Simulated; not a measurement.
Consider the formal exchange of groups at the Si–C bond: `CBC[SiH2]C` + `CF` → `C[SiH2]CF` + `CBC`.

Isolated molecules relaxed with PBE0-D4/def2-TZVP; ΔE leaves out vibrations. CCSD(T)/CBS is the MP2 limit (def2-TZVPP, def2-QZVPP) plus CCSD(T) − MP2 in def2-TZVPP, frozen cores. This one scheme is used for every species. Each species was taken in one conformer, which may not be the lowest.

```csv
level,ΔE (kJ/mol)
SCS-MP2/def2-QZVPP,36.7
MP2/CBS(def2),39.5
```

Problem. What does CCSD(T)/CBS give? (Estimate.)

Solution. The program gave: +35.4 kJ/mol. The listed levels differ from it by 1.3, 4.1 kJ/mol.

Largest T1 diagnostic among the species: 0.011.

The D4 term adds +5.6 kJ/mol with B3LYP and +3.3 kJ/mol with PBE0; it sums over pairs of atoms, weighted by their polarisabilities, and B3LYP, whose exchange is more repulsive, gets the larger term. In def2-TZVPP, CCSD(T) changes the Hartree–Fock value by +7.6 kJ/mol (the triples alone add +1.5 kJ/mol) and MP2 changes it by +11.7 kJ/mol.

B3LYP here is the variant with VWN-RPA as its local correlation; programs differ in this.

CCSD(T)/CBS has its own doubt, a few kJ/mol and more with outer-core shells, so smaller differences from it don't rank the levels.

Wall-clock times of runs on species here (5 to 16 atoms): PBE0-D4/def2-TZVPP single point (4 runs), 0.55 to 3.8 s each; CCSD(T)/def2-TZVPP single point (4 runs), 1.5 s to 11 min each. They ran on 2 to 4 threads of AMD EPYC 7R13 or Arm Neoverse V1 (where recorded). Some hosts were shared, and the program was a development build.
